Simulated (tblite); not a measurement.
Compound: C₅H₉NOSi.
Structure used (GFN2-xTB), in Å, numbered top down from 1:
```xyz
17
C5H9NOSi angstrom
O     -2.9239   -0.5397    1.4187
C     -1.9744   -0.2112    0.7398
C     -1.5813   -0.9082   -0.5529
C     -0.0936   -1.0161   -0.6572
C      0.6955   -0.0241   -0.2564
Si     2.5742   -0.0381   -0.3420
C      0.0106    1.1924    0.3128
N     -1.1655    0.8165    1.0645
H     -1.9640   -0.2962   -1.3781
H     -2.0725   -1.8799   -0.5959
H      0.3144   -1.9293   -1.0630
H      3.1054    0.0745    1.0195
H      3.0070    1.1279   -1.1192
H      3.0182   -1.2755   -0.9782
H     -0.2686    1.8648   -0.5145
H      0.6834    1.7439    0.9729
H     -1.3720    1.3103    1.9191
```

All values are computed: GFN2-xTB (tblite) harmonic vibrations without scaling, gas phase. Errors from tens to a few hundred cm⁻¹ against measured bands are possible. Modes of hydrogen on silicon can be 10 to 20 % off. One conformer, not necessarily the lowest.

Harmonic wavenumbers (cm⁻¹): 59.2, 81.4, 153.3, 176.3, 203.6, 347.5, 402.1, 435.2, 463.9, 507.3, 541.7, 559.1, 596.6, 642.7, 768.6, 778.1, 790.8, 796.4, 817.7, 872.4, 935.7, 982.6, 1050.2, 1087.6, 1114.0, 1125.3, 1204.0, 1238.5, 1268.4, 1293.2, 1310.7, 1399.4, 1435.4, 1468.7, 1680.7, 1760.4, 2237.7, 2247.8, 2288.6, 2841.2, 2917.5, 2972.5, 3016.6, 3080.6, 3451.7.

A = 4378, B = 983.1, C = 863.1 MHz; mass 127.045 u (most abundant isotopes); point group C1, symmetry number 1.

Zero-point energy?

½Σν̃ = 27701 cm⁻¹ = 79.20 kcal/mol.

Give the ideal-gas entropy at 350 K and 1 bar in the rigid-rotor, harmonic-oscillator model (classical rotation).

Translation 41.25, rotation 29.33, vibration 28.53: S = 99.1 cal/(mol K).

And Cp and H(350 K) − H(0)?

Cp = 40.85 cal/(mol K), of which vibrations give 32.90 (their classical limit is 45 R = 89.4); H(350 K) − H(0) = 8.26 kcal/mol without the zero-point energy, 5.48 from vibrations.

How do the functions run with temperature in this model?

```tsv
T (K)	S (cal/(mol K))	Cp (cal/(mol K))	H − H(0) (kcal/mol)	G − H(0) (kcal/mol)	ln q(vib)
150	74.2	20.7	2.09	-9.03	2.18
250	87.1	30.9	4.67	-17.11	4.27
298.15	93.0	35.8	6.27	-21.45	5.32
400	104.9	45.3	10.42	-31.53	7.61
600	126.1	59.3	20.98	-54.67	12.18
900	152.8	72.4	40.91	-96.64	18.74
```

q(vib) and H(0) count from the zero-point level.

Which modes carry the vibrational entropy at 350 K?

59.2 cm⁻¹: 4.80; 81.4 cm⁻¹: 4.17; 153.3 cm⁻¹: 2.94; 176.3 cm⁻¹: 2.67; 203.6 cm⁻¹: 2.40; 347.5 cm⁻¹: 1.44 cal/(mol K); the other 39 give 10.11 together.

Blend soft modes into free rotors: weight 1/[1 + (100 cm⁻¹/ν̃)⁴] for the oscillator and the rest for a rotor with moment μB/(μ + B), μ = h/(8π²ν), B = 10⁻⁴⁴ kg m². What vibrational entropy results?

26.67 cal/(mol K) in place of 28.53, which changes −T·S at 350 K by +0.65 kcal/mol.

Hindered rotation and anharmonicity are outside this model. Other conformers, if any are populated, would add a mixing term that is left out. The structure is chiral; the term R ln 2 for an equal mix with its mirror image is left out.

Timing: the GFN2-xTB harmonic vibrations run behind this (17 atoms in its input) took 0.61 s of wall time on one thread of Arm Neoverse V1, with a peak memory of 0.18 GiB. The host was shared with other jobs.
